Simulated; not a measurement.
Reactions of C2H5Cl3HfSe, SMILES `CC[Se][Hf]([Cl])([Cl])[Cl]`.

Program: an electronic-structure code. Geometries: PBE0-D4/def2-TZVP. ΔE: electronic, gas phase. CCSD(T)/CBS adds triple-zeta CCSD(T) − MP2 to the extrapolated MP2 energy (def2 sets, frozen cores). This one scheme is used for every species. Functionals use def2-TZVPP. B3LYP here is the variant with VWN-RPA as its local correlation; programs differ in this. Elements past krypton have def2 core potentials. For Br, Hf, Se outer-core shells are correlated without core-valence functions, which leaves a few kJ/mol of doubt a bond. Scalar relativity is left out up to krypton. Each species was taken in one conformer, which may not be the lowest. Close contacts that the SMILES don't draw, and that count in the energies: H···Hf 2.67 Å in `CC[Se][Hf]([Cl])([Cl])[Cl]`.

```
                                                                                       reaction  CCSD(T)/CBS(def2) (kJ/mol)
              `CC[Se][Hf]([Cl])([Cl])[Cl]` + `COC=N` → `CC[Se]C=N` + `C[O][Hf]([Cl])([Cl])[Cl]`                         -28
             `CC[Se][Hf]([Cl])([Cl])[Cl]` + `CCNC` → `CC[N](C)[Hf]([Cl])([Cl])[Cl]` + `CC[SeH]`                          18
                   `CC[Se][Hf]([Cl])([Cl])[Cl]` + NH₃ → `[NH2][Hf]([Cl])([Cl])[Cl]` + `CC[SeH]`                           ?
`CC[Se][Hf]([Cl])([Cl])[Cl]` + `OB(O)O[SiH3]` → `CC[Se]B(O)O` + `[SiH3][O][Hf]([Cl])([Cl])[Cl]`                           ?
                  `CC[Se][Hf]([Cl])([Cl])[Cl]` + `CBr` → `[Cl][Hf]([Cl])([Cl])[Br]` + `CC[Se]C`                         -70
              `CC[Se][Hf]([Cl])([Cl])[Cl]` + `C=CCl` → `[Cl][Hf]([Cl])([Cl])[Cl]` + `C=C[Se]CC`                         -81
          `CC[Se][Hf]([Cl])([Cl])[Cl]` + `COB(O)O` → `C[O][Hf]([Cl])([Cl])[Cl]` + `CC[Se]B(O)O`                          18
```

(1) Fill in the missing values. (An estimate is asked.)

Largest T1 diagnostic: 0.014, for `C[O][Hf]([Cl])([Cl])[Cl]`.

Results:

(1) The program gave: `CC[Se][Hf]([Cl])([Cl])[Cl]` + NH₃ → `[NH2][Hf]([Cl])([Cl])[Cl]` + `CC[SeH]`: +34.4 kJ/mol; `CC[Se][Hf]([Cl])([Cl])[Cl]` + `OB(O)O[SiH3]` → `CC[Se]B(O)O` + `[SiH3][O][Hf]([Cl])([Cl])[Cl]`: +8.8 kJ/mol.

Wall-clock times of runs on species here (4 to 16 atoms): PBE0-D4/def2-TZVPP single point (19 runs), 0.46 to 13 s each on 2 to 4 threads, plus one NVIDIA H100 GPU for 5 of the runs; PBE0-D4/def2-TZVP vibrational analysis (15 runs), 7.5 s to 4.1 min each on 2 to 4 threads, plus one NVIDIA H100 GPU for 3 of the runs. They ran on various AMD EPYC, Arm Neoverse and Intel Xeon processors (where recorded). Some hosts and some GPUs were shared, and the program was a development build.
